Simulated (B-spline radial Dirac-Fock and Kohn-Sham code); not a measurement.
**Relativistic shifts of the levels of U²⁺**

System: uranium as U²⁺ in the configuration [Rn] 5f4.

Both columns are ΔSCF binding energies of the configuration average from a radial finite-basis atomic code: non-relativistic Hartree-Fock with a point nucleus, and Dirac-Fock with a finite nucleus and the Coulomb interaction alone, averaged over the two j levels with weights 2j+1.

```
shell  Hartree-Fock (eV)  Dirac-Fock (eV)  shift (eV)  shift (%)
   1s           101058.3         116343.3   +15285.00     +15.12
   2s            17664.6          21880.9    +4216.33     +23.87
   2p            17063.9          18515.0    +1451.06      +8.50
   3s             4509.5           5593.5    +1084.06     +24.04
   3p             4216.5           4632.1     +415.58      +9.86
   3d             3675.1           3645.4      -29.61      -0.81
   4s             1175.3           1468.8     +293.51     +24.97
   4p             1039.1           1146.1     +107.00     +10.30
   4d              787.0            775.2      -11.74      -1.49
   4f              436.4            399.3      -37.20      -8.52
   5s              273.8            343.3      +69.51     +25.39
   5p              219.2            240.4      +21.19      +9.67
   5d              122.7            116.8       -5.90      -4.81
   5f              21.99            16.13       -5.86     -26.63
   6s              53.08            65.94      +12.85     +24.21
   6p              36.16            39.01       +2.85      +7.89
```

Relativity binds 1s, 2s, 2p, 3s, 3p, 4s, 4p, 5s, 5p, 6s, 6p more strongly, among those listed most of all 5s in relative terms, and 3d, 4d, 4f, 5d, 5f more weakly, because the contracted s and p shells screen the nucleus better.

Values without a named source are computed, but for edge energies of neutral atoms, which are taken from tables.
